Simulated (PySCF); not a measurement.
Start geometry of `[CH3][Bi]([CH3])[C]1=CC=CC=C1` (BiMe2Ph) from GFN2-xTB (Å):
```
atom  x, y, z in Å
Bi1    0.812    1.160    1.671
C2     2.592    1.163    0.347
H3     3.316    1.812    0.740
H4     2.466    1.519   -0.655
H5     2.971    0.142    0.274
C6    -0.244    2.843    0.365
H7     0.102    2.696   -0.655
H8     0.104    3.831    0.696
H9    -1.313    2.746    0.495
C10   -0.253   -0.439    0.542
C11   -0.951   -1.442    1.215
C12   -1.528   -2.459    0.518
C13   -1.576   -2.467   -0.913
C14   -0.865   -1.494   -1.548
C15   -0.210   -0.510   -0.870
H16   -0.976   -1.373    2.292
H17   -2.066   -3.201    1.034
H18   -2.002   -3.281   -1.408
H19   -0.775   -1.548   -2.642
H20    0.254    0.313   -1.399
```

What comes out of this run: PySCF 2.14.0, PBE0-D3(BJ)/def2-SVP geometry optimisation, gas phase, def2 core potentials past Kr?

```
atom  x, y, z in Å
Bi1    0.731    1.227    1.657
C2     2.624    1.159    0.403
H3     3.250    2.029    0.645
H4     2.358    1.180   -0.663
H5     3.175    0.235    0.627
C6    -0.162    2.882    0.384
H7    -0.129    2.585   -0.674
H8     0.422    3.802    0.528
H9    -1.204    3.056    0.686
C10   -0.278   -0.431    0.488
C11   -0.928   -1.455    1.185
C12   -1.560   -2.494    0.500
C13   -1.548   -2.520   -0.893
C14   -0.903   -1.504   -1.598
C15   -0.272   -0.467   -0.910
H16   -0.948   -1.452    2.280
H17   -2.064   -3.287    1.059
H18   -2.042   -3.332   -1.432
H19   -0.890   -1.519   -2.691
H20    0.229    0.320   -1.483
```

The energy falls by 12.5 kcal/mol over 15 energy and gradient evaluations, the largest force component goes from 0.0686 to 1.1e-04 Eh/bohr, and the atoms move by 0.198 Å rms after alignment. The bond that changes most is Bi1–C6 (ends: bismuth bonded to 3 C; carbon bonded to Bi and 3 H), which shortens by 0.106 Å. Bonds longer at the end by more than 0.005 Å: 14 of 20; shorter: 4. Among the angles that change most is Bi1–C2–H4, from 117.7° to 109.4°. Among the dihedrals that turn most is C10–Bi1–C6–H7, from -64° to -42°. Rotational constants go from 2038, 521.3, 486.4 to 2058, 511.5, 477.7 MHz. The orientation of the end geometry is arbitrary; only internal coordinates are fixed.

The run used 193 basis functions and 110 SCF cycles in all. The run took 6.0 min wall on one thread of an Arm Neoverse V1 (shared host), and the process peaked at 0.88 GiB of memory.

PBE0-D3(BJ)/def2-SVP frequencies: not computed here. The numbers are those of one conformer.
